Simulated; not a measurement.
Coupled-cluster diagnostics for SiEtMe3 (C5H14Si).

Geometry of the singlet (PBE-D4/def2-SVP):

```xyz
20

C     1.481    0.093    0.293
C     1.725    1.579    0.598
C    -0.900    0.639   -1.627
C    -1.437    0.030    1.360
C    -0.418   -2.214   -0.517
Si   -0.321   -0.362   -0.123
H     2.118   -0.234   -0.560
H     1.799   -0.535    1.156
H     2.789    1.791    0.836
H     1.451    2.224   -0.264
H     1.123    1.924    1.464
H    -0.894    1.728   -1.416
H    -1.935    0.360   -1.916
H    -0.244    0.459   -2.504
H    -2.493   -0.234    1.146
H    -1.407    1.110    1.616
H    -1.121   -0.539    2.259
H    -0.078   -2.826    0.345
H     0.221   -2.473   -1.388
H    -1.457   -2.519   -0.759
```

Correlated methods freeze 10 core orbitals.

(1) Estimate the CCSD(T) correlation energy, the shares of MP2 and (T), T1 and the reference's ⟨S²⟩ for: charge 0, singlet, own geometry in def2-SVP; and the rough time on 4 threads of Arm Neoverse V1 on a shared host.

Results:

(1) 
| state | basis | correlation (eV) | MP2 share (%) | (T) share (%) | T1 | ⟨S²⟩ (pure) | wall time |
| --- | --- | --- | --- | --- | --- | --- | --- |
| charge 0, singlet, own geometry | def2-SVP | -25.865 | 87.7 | 2.8 | 0.008 | 0.00 (0.00) | 36 s |
Customary marks for T1 are 0.02 (closed shells), 0.045 (open shells) and about 0.05 (3d metals). T1 stays under 0.02 throughout.
